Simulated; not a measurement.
C7H12O2 can be A, `C=CC(=O)OCCCC`, or B, `CCC(=O)CC(=O)CC`.

Program: an electronic-structure code. Geometries: PBE0-D4/def2-TZVP. ΔE: electronic, gas phase. CCSD(T)/CBS is the MP2 limit (def2-TZVPP, def2-QZVPP) plus CCSD(T) − MP2 in def2-TZVPP, frozen cores. DFT in def2-TZVPP. B3LYP here is the variant with VWN-RPA as its local correlation; programs differ in this. One conformer a species, not always the lowest.

(1) Which isomer does CCSD(T)/CBS put lower? Give the gap. (Best estimate.)

(2) Give E(B) − E(A) in kJ/mol with CCSD(T)/def2-SVP, HF/def2-TZVPP, PBE0-D4, LDA (SPW92), MP2/def2-TZVPP, B3LYP-D4, BLYP-D4. (Estimate.)

Largest T1 diagnostic: 0.014.

Results:

(1) The calculation gave: B, by 31.1 kJ/mol.

(2) The calculation gave: CCSD(T)/def2-SVP -37.4, HF/def2-TZVPP -31.0, PBE0-D4 -37.7, LDA (SPW92) -29.9, MP2/def2-TZVPP -35.5, B3LYP-D4 -32.2, BLYP-D4 -33.8. None reverses the order clearly.

At CCSD(T), def2-SVP lies −6.3 kJ/mol from the extrapolated value and def2-TZVPP −0.5 kJ/mol. Leaving LDA and LC-ωPBE aside and taking each functional with its dispersion term where it has one, the values, not all of them listed here, spread over 12.3 kJ/mol, from revPBE-D4 to BHLYP-D4. LDA lies +8.4 kJ/mol from PBE without D4.

Wall-clock times of runs on species here (21 atoms): LC-wPBE/def2-TZVPP single point (2 runs), 3.2 to 5.5 s each; PBE0-D4/def2-TZVP relaxation (2 runs), 33 to 37 s each. They ran on one NVIDIA H100 GPU, with 4 to 5 threads of AMD EPYC 7R13. The hosts and some GPUs were shared with other jobs. The program was a development build.
